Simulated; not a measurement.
The numbers below are computed, except where a source is named.
Q: The francium ion Fr8+, [Xe] 4f14 5d10 6s1. Level of theory: non-relativistic Kohn-Sham, exchange-only LDA, spin-polarised, spherical densities, point nucleus (a radial shooting solver on a logarithmic mesh with Libxc functionals). Every spin shell is full or empty, so the densities are truly spherical. Functionals are evaluated on that one density, not self-consistently. Rank these exchange functionals by their error against the exact value of the orbitals, and give that value: LDA, RPBE, PW91, PW86, OPTX, WC, AM05, SOGGA, APBE, TPSS, SCAN, r2SCAN, MVS.

A: Exact: -391.423 hartree. From best to worst, with 100 (|E| - |E exact|)/|E exact| (equal figures are ties): PW91 -0.01, SCAN +0.01, MVS +0.04, APBE +0.18, r2SCAN -0.23, RPBE -0.27, PW86 -0.47, TPSS -0.49, WC -0.66, SOGGA -1.80, OPTX +1.95, AM05 -3.54, LDA -3.73.

Run time: the calculation behind this took 0.56 s of wall time on one thread (processor not recorded).
